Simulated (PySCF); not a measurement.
Electron correlation in N⁺ (nitrogen, charge +1)

[He] 2s1 2p3, high-spin 5S determinant (an excited configuration). All numbers are calculated (PySCF 2.14, the non-relativistic Hamiltonian (point nucleus), in aug-cc-pVTZ with one added diffuse shell each of s, p, d, f type (6s5p4d3f, 62 functions)). Frozen: 1s2; 4 electrons correlated.

| level | correlation energy (mhartree) |
| --- | --- |
| CCSD | -33.06 |
| (T) | -0.18 |
| CCSD(T) | -33.24 |

Diagnostics: T1 = 0.0020, D1 = 0.0032, largest double amplitude 0.017.

Is a single reference adequate?

Yes: T1 lies below 0.03 and no double amplitude reaches 0.07.
